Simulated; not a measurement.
**Cost against result**

Saddle point of CH6BrFSi, singlet (CH₅FSi ([CH3][SiH2][F]) + HBr → CH₅BrSi ([CH3][SiH2][Br]) + HF; bonds formed: Si1–Br7, F2–H6; bonds broken: Si1–F2, H6–Br7), PBE0-D4/def2-TZVP structure:

Si1  (-0.660, 0.124, -0.342)
F2  (-0.292, -1.796, -0.636)
H3  (-1.062, 1.211, -1.262)
H4  (-1.957, -0.438, 0.121)
C5  (0.377, 0.593, 1.117)
H6  (0.500, -1.596, -1.258)
Br7  (1.360, -0.146, -2.009)
H8  (1.176, 1.279, 0.837)
H9  (0.823, -0.296, 1.567)
H10  (-0.265, 1.064, 1.867)
(Å)

Barriers are electronic and count from the start structure reached by relaxing down the imaginary mode.

Basis: as named in each row; cores frozen in the correlated methods. Filled d shells of the heavier atoms are correlated. The def2 sets are not built for correlating such inner shells, so the correlated values are less sure here. B3LYP uses VWN-RPA correlation. Extrapolation: Hartree–Fock as exp(−7.88 √X), correlation as X^−2.97.

Times are rough, for one single point on 8 threads of a shared host (Arm Neoverse V1).

The estimate by CCSD(T) at an estimated basis limit (MP2 extrapolated from triple and quadruple zeta, plus CCSD(T) − MP2 in triple zeta) is 157.3 kJ/mol.

```
      method       basis  time (s)  barrier (kJ/mol)  method less estimate
          HF      STO-3G   under 1             152.6                  -4.7
      PBE-D4      STO-3G   under 1              26.2                -131.1
       SPW92    def2-SVP   under 1              86.0                 -71.3
      PBE-D4    def2-SVP   under 1             113.3                 -44.1
    B3LYP-D4       6-31G   under 1             122.8                 -34.6
     PBE0-D4    def2-SVP   under 1             128.8                 -28.5
       SPW92  def2-TZVPP   under 1              98.1                 -59.2
      PBE-D4  def2-TZVPP         1             122.8                 -34.5
     BLYP-D4  def2-TZVPP         1             143.6                 -13.8
    BHLYP-D4  def2-TZVPP         2             171.2                  13.8
    B3LYP-D4  def2-TZVPP         2             154.3                  -3.0
     PBE0-D4  def2-TZVPP         2             138.1                 -19.2
CAM-B3LYP-D4  def2-TZVPP         2             161.4                   4.0
   r2SCAN-D4  def2-TZVPP         2             139.7                 -17.6
  r2SCAN0-D4  def2-TZVPP         3             148.1                  -9.3
  RPA on PBE  def2-TZVPP         3             167.0                   9.6
     wB97M-V    def2-SVP         3             136.4                 -21.0
      B2PLYP  def2-TZVPP         3             161.9                   4.5
    PBE-QIDH  def2-TZVPP         3             151.8                  -5.6
     CCSD(T)    def2-SVP         4             168.3                  11.0
     wB97X-V  def2-TZVPP         4             155.7                  -1.6
      B97M-V  def2-TZVPP         5             161.7                   4.3
     wB97M-V  def2-TZVPP         5             147.0                 -10.3
         MP2  def2-QZVPP        12             152.5                  -4.9
     CCSD(T)  def2-TZVPP        94             164.6                   7.3
```

All methods are single points on the PBE0-D4 structures.

T1 diagnostic: at most 0.010.

Labels in which every atom is bracketed show which atoms are joined, not bond orders.
